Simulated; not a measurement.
Basis-set extrapolation for C$_{2}$H$_{6}$AlPSi (`C#C[SiH2][PH][AlH2]`) (PBE0-D4/def2-TZVP geometry, frozen core). Multiplicity 1, RHF reference.

```tsv
	def2-TZVPP	def2-QZVPP
HF	-950.834477	-950.863199
MP2 correlation	-0.665860	-0.712674
CCSD(T) correlation	-0.755504	not run
```

Energies in hartree. Use E(X) = E(∞) + A·exp(−7.88·√X) for Hartree–Fock and E(X) = E(∞) + B·X^(−2.97) for correlation, with X = 3 and 4, and add CCSD(T) minus MP2 of the smaller set to the MP2 limit.

Problem. What is the CCSD(T) energy at the basis-set limit?

Solution. HF limit: -950.863199 + (-0.028722) × 0.13774 = -950.86716. MP2 limit: -0.712674 + (-0.046814) × 0.74074 = -0.74735. Higher-order term: -0.755504 − (-0.665860) = -0.08964. Total: -951.70415 hartree, 3.11 eV below CCSD(T)/def2-TZVPP.

Wall-clock times of runs on this molecule (11 atoms): PBE0-D4/def2-TZVPP single point, 4 s; PBE0-D4/def2-TZVP vibrational analysis, 3 min. They ran on 4 threads of Arm Neoverse V1. The hosts were shared with other jobs. The program was a development build.
